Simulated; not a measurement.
Input (B3LYP-D3(BJ)/def2-TZVP):

Input:
```yaml
crystal:
  periodic: [false, false, false]
  atoms:
    - {symbol: B, position_ang: [-0.68769649, 0.03238773, -0.00669838]}
    - {symbol: N, position_ang: [0.68858119, -0.02485415, 0.00068380]}
    - {symbol: H, position_ang: [-1.29645385, -0.96831691, -0.02750328]}
    - {symbol: H, position_ang: [-1.21166170, 1.08012097, 0.00816746]}
    - {symbol: H, position_ang: [1.28303862, 0.78730978, 0.01837886]}
    - {symbol: H, position_ang: [1.21338840, -0.88370912, -0.01109319]}
basis:
  gaussian:
    orbitals: def2-TZVP
hamiltonian:
  xc: b3lyp
  dispersion: d3bj
relax: {f_tol: 0.002, max_steps: 150}
```

End of the output:

```
mean field evaluation 8: about -2233.5397 eV, gradient 2.0e-2 eV
mean field -2233.53972368 eV, -82.0810708975 hartree, gradient 1.6e-5 eV, S^2 0.000000; 0 other end points of the search recorded, 0 dependent functions left out
the calculation of the forces begins
reference -2233.53993386 eV, -82.0810786216 hartree; 8, 8 occupied and 78, 78 virtual orbitals, 500 factors
relax step   1: F+E_penalty+E_count = -2233.63792484 eV  Δ(F+E_penalty+E_count) = +0.000e0 eV  max|allowed force component| = 5.417e-1 eV/Å  Δτ_max = 0.0000 Å  (24 SCF iters, accepted)
these checks for a lower state are left out or cut short: starts, cluster_reference, orbital_swaps, neighbouring_geometries, increment
integrals: 0.01 GiB planned
500 factors; their error is unknown
mean field: 0.18 GiB planned
mean field evaluation 16: about -2233.5536 eV, gradient 1.1e-3 eV
mean field -2233.55253423 eV, -82.0815416767 hartree, gradient 1.4e-5 eV, S^2 0.000000; 0 other end points of the search recorded, 0 dependent functions left out
the calculation of the forces begins
reference -2233.55274509 eV, -82.0815494257 hartree; 8, 8 occupied and 78, 78 virtual orbitals, 500 factors
relax step   2: F+E_penalty+E_count = -2233.65056687 eV  Δ(F+E_penalty+E_count) = -1.264e-2 eV  max|allowed force component| = 2.186e-1 eV/Å  Δτ_max = 0.0148 Å  (28 SCF iters, accepted)
these checks for a lower state are left out or cut short: starts, cluster_reference, orbital_swaps, neighbouring_geometries, increment
integrals: 0.01 GiB planned
500 factors; their error is unknown
mean field: 0.18 GiB planned
mean field -2233.55408397 eV, -82.0815986286 hartree, gradient 1.4e-5 eV, S^2 0.000000; 0 other end points of the search recorded, 0 dependent functions left out
the calculation of the forces begins
reference -2233.55429513 eV, -82.0816063887 hartree; 8, 8 occupied and 78, 78 virtual orbitals, 500 factors
relax step   3: F+E_penalty+E_count = -2233.65205449 eV  Δ(F+E_penalty+E_count) = -1.488e-3 eV  max|allowed force component| = 4.749e-2 eV/Å  Δτ_max = 0.0063 Å  (29 SCF iters, accepted)
these checks for a lower state are left out or cut short: starts, cluster_reference, orbital_swaps, neighbouring_geometries, increment
integrals: 0.01 GiB planned
500 factors; their error is unknown
mean field: 0.18 GiB planned
mean field evaluation 32: about -2233.5541 eV, gradient 3.8e-4 eV
mean field -2233.55414078 eV, -82.0816007163 hartree, gradient 1.1e-5 eV, S^2 0.000000; 0 other end points of the search recorded, 0 dependent functions left out
the calculation of the forces begins
reference -2233.55435194 eV, -82.0816084765 hartree; 8, 8 occupied and 78, 78 virtual orbitals, 500 factors
relax step   4: F+E_penalty+E_count = -2233.65212363 eV  Δ(F+E_penalty+E_count) = -6.914e-5 eV  max|allowed force component| = 6.263e-4 eV/Å  Δτ_max = 0.0020 Å  (20 SCF iters, accepted)
integrals: 0.01 GiB planned
500 factors; their error is unknown
mean field: 0.18 GiB planned
mean field -2233.55414078 eV, -82.0816007163 hartree, gradient 1.2e-5 eV, S^2 0.000000; 1 other end points of the search recorded, 0 dependent functions left out
the calculation of the forces begins
reference -2233.55435194 eV, -82.0816084765 hartree; 8, 8 occupied and 78, 78 virtual orbitals, 500 factors
Total energy: -2233.65233479 eV, -82.0852092797 hartree
Atom 0 at    -0.686305     0.032301    -0.006661 Å, force     0.000234    -0.000010     0.000083 eV/Å
Atom 1 at     0.700071    -0.025373     0.000724 Å, force    -0.000208    -0.000027    -0.000013 eV/Å
Atom 2 at    -1.308099    -0.985440    -0.027984 Å, force     0.000293    -0.000626     0.000012 eV/Å
Atom 3 at    -1.221621     1.098172     0.008520 Å, force     0.000351     0.000614    -0.000068 eV/Å
Atom 4 at     1.287471     0.792225     0.018357 Å, force    -0.000367    -0.000405     0.000049 eV/Å
Atom 5 at     1.217679    -0.888947    -0.011020 Å, force    -0.000303     0.000454    -0.000062 eV/Å
Dipole moment:     0.408824    -0.017008     0.002177 e Å
```
